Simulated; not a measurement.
C$_{2}$H$_{9}$NSSi (`CN(C)[SiH2]S`). Charge 0, multiplicity 1. The geometry is a stationary point of PBE0-D4/def2-TZVP. It is one conformer, not always the lowest.

```xyz
14

C    -0.985   -0.861    0.965
N     0.061    0.008    0.480
C    -0.260    1.412    0.580
Si    1.209   -0.565   -0.649
S     0.514   -0.967   -2.647
H    -0.672   -1.905    0.906
H    -1.917   -0.756    0.392
H    -1.210   -0.637    2.015
H     0.576    2.020    0.229
H    -0.456    1.685    1.623
H    -1.150    1.683   -0.007
H     2.283    0.455   -0.714
H     1.685   -1.898   -0.209
H     0.324    0.325   -2.962
```

Problem. What is the dipole moment at r2SCAN/def2-TZVPP? (Best estimate.)

Solution. The calculation gave: 2.00 D, with components (-0.81, 1.31, 1.28) D in this frame, pointing from negative to positive charge.

Problem. And with PBE, B3LYP, ωB97M-V? (Estimate.)

Solution. The calculation gave: PBE 1.95 D, B3LYP 1.93 D, ωB97M-V 1.93 D.

Problem. Give the Mulliken charges with r2SCAN, PBE, B3LYP in def2-TZVPP. (Best estimate.)

Solution. The program gave:
```json
{"atom": "C1", "r2SCAN": "-0.05", "PBE": "-0.18", "B3LYP": "-0.18"}
{"atom": "N2", "r2SCAN": "-0.23", "PBE": "-0.14", "B3LYP": "-0.21"}
{"atom": "C3", "r2SCAN": "-0.07", "PBE": "-0.19", "B3LYP": "-0.19"}
{"atom": "Si4", "r2SCAN": "0.38", "PBE": "0.27", "B3LYP": "0.36"}
{"atom": "S5", "r2SCAN": "-0.30", "PBE": "-0.28", "B3LYP": "-0.29"}
{"atom": "H6", "r2SCAN": "0.05", "PBE": "0.09", "B3LYP": "0.09"}
{"atom": "H7", "r2SCAN": "0.05", "PBE": "0.09", "B3LYP": "0.09"}
{"atom": "H8", "r2SCAN": "0.05", "PBE": "0.08", "B3LYP": "0.09"}
{"atom": "H9", "r2SCAN": "0.06", "PBE": "0.09", "B3LYP": "0.09"}
{"atom": "H10", "r2SCAN": "0.05", "PBE": "0.09", "B3LYP": "0.09"}
{"atom": "H11", "r2SCAN": "0.05", "PBE": "0.08", "B3LYP": "0.09"}
{"atom": "H12", "r2SCAN": "-0.07", "PBE": "-0.05", "B3LYP": "-0.07"}
{"atom": "H13", "r2SCAN": "-0.07", "PBE": "-0.05", "B3LYP": "-0.07"}
{"atom": "H14", "r2SCAN": "0.10", "PBE": "0.11", "B3LYP": "0.10"}
```

B3LYP here is the variant with VWN-RPA as its local correlation; programs differ in this.

Wall times of runs on this molecule (14 atoms): PBE0-D4/def2-TZVPP single point, 4 s; wB97M-V/def2-TZVPP single point, 16 s; PBE0-D4/def2-TZVP relaxation, 31 s. They ran on 4 threads of Arm Neoverse V2. The hosts were shared, so the times are rough. The program was a development build.
